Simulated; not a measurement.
Reaction (redistribution): `F[SiH2][Si](Cl)(Cl)Cl` + `C=CO[SiH2][SiH3]` → `F[SiH2]O[SiH2][SiH3]` + `C=C[Si](Cl)(Cl)Cl`

Calculated with an electronic-structure code (gas phase, PBE0-D4/def2-TZVP geometries, no zero-point term in ΔE). CCSD(T)/CBS is the MP2 limit (def2-TZVPP, def2-QZVPP) plus CCSD(T) − MP2 in def2-TZVPP, frozen cores. DFT in def2-TZVPP. One conformer a species, not always the lowest.

```csv
species,ωB97M-V energy (Eh)
`F[SiH2][Si](Cl)(Cl)Cl`,-2060.83355
`C=CO[SiH2][SiH3]`,-735.19242
`F[SiH2]O[SiH2][SiH3]`,-1047.88355
`C=C[Si](Cl)(Cl)Cl`,-1748.22526
```

Q: Work out ΔE.

A: ΔE = (-1047.88355) + (-1748.22526) − (-2060.83355) − (-735.19242) = -0.08284 Eh = -2.25 eV. CCSD(T)/CBS gives -2.30 eV.

Largest T1 diagnostic among the species: 0.013.

From PBE to PBE0 (25 % exact exchange), in def2-TZVPP and without D4, ΔE moves by −0.16 eV. The D4 term adds −0.04 eV with B3LYP and −0.02 eV with PBE0; it sums over pairs of atoms, weighted by their polarisabilities, and B3LYP, whose exchange is more repulsive, gets the larger term.

B3LYP here is the variant with VWN-RPA as its local correlation; programs differ in this.

Wall-clock times of runs on species here (8 to 13 atoms): PBE0-D4/def2-TZVPP single point (4 runs), 2.2 to 7.5 s each; PBE0-D4/def2-TZVP vibrational analysis (3 runs), 2.8 to 3.8 min each. They ran on 4 threads of various AMD EPYC, Arm Neoverse and Intel Xeon processors. The hosts were shared with other jobs. The program was a development build.
